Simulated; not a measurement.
Reaction (isomerisation): `C=C(Br)CO` → `C[C@H]1O[C@@H]1Br`

Computed with an electronic-structure code on PBE0-D4/def2-TZVP structures; ΔE is electronic, products minus reactants. CCSD(T)/CBS is the MP2 limit (def2-TZVPP, def2-QZVPP) plus CCSD(T) − MP2 in def2-TZVPP, frozen cores. Functionals use def2-TZVPP. B3LYP here is the variant with VWN-RPA as its local correlation; programs differ in this. HSE06 is defined as in plane-wave codes. For Br outer-core shells are correlated without core-valence functions, which leaves a few kJ/mol of doubt a bond. Scalar relativity is left out up to krypton. One conformer a species, not always the lowest.

| level | ΔE (kJ/mol) | difference from CCSD(T)/CBS |
| --- | --- | --- |
| BLYP-D4 | 35.7 | -0.4 |
| PBE0-D4 | 18.1 | -18.0 |
| B3LYP-D4 | 34.7 | -1.4 |
| r2SCAN0-D4 | 20.3 | -15.8 |
| HSE06-D4 | 18.1 | -18.0 |
| BHLYP-D4 | 36.9 | 0.8 |
| BLYP | 31.2 | -4.9 |
| PBE0 | 16.2 | -19.9 |
| B3LYP | 31.2 | -4.9 |
| CAM-B3LYP | 27.6 | -8.5 |
| LC-ωPBE | 5.6 | -30.5 |
| HF/def2-SVP | 37.7 | 1.6 |
| CCSD(T)/def2-SVP | 26.2 | -9.9 |
| MP2/def2-TZVPP | 28.7 | -7.4 |
| CCSD/def2-TZVPP | 33.5 | -2.6 |
| SCS-MP2/def2-QZVPP | 31.9 | -4.2 |
| CCSD(T)/CBS | 36.1 | 0 |

Largest T1 diagnostic among the species: 0.010.

The D4 term adds +3.5 kJ/mol with B3LYP and +1.8 kJ/mol with PBE0; it sums over pairs of atoms, weighted by their polarisabilities, and B3LYP, whose exchange is more repulsive, gets the larger term. In def2-TZVPP, CCSD(T) changes the Hartree–Fock value by −6.4 kJ/mol (the triples alone add −0.1 kJ/mol) and MP2 changes it by −11.1 kJ/mol.

CCSD(T)/CBS has its own doubt, a few kJ/mol and more with outer-core shells, so smaller differences from it don't rank the levels.

Wall-clock times of runs on species here (10 atoms): BLYP-D4/def2-TZVPP single point (2 runs), 0.9 to 2 s each; PBE0-D4/def2-TZVPP single point (2 runs), 1.2 to 3.3 s each; B3LYP-D4/def2-TZVPP single point (2 runs), 1.9 to 5.5 s each; CCSD(T)/def2-SVP single point (2 runs), 3.5 to 9.5 s each; PBE0-D4/def2-TZVP relaxation (2 runs), 11 to 36 s each; CCSD(T)/def2-TZVPP single point (2 runs), 63 s to 3.9 min each. They ran on 4 threads of AMD EPYC 9R45 or Arm Neoverse V2. The hosts were shared, so the times are rough. The program was a development build.
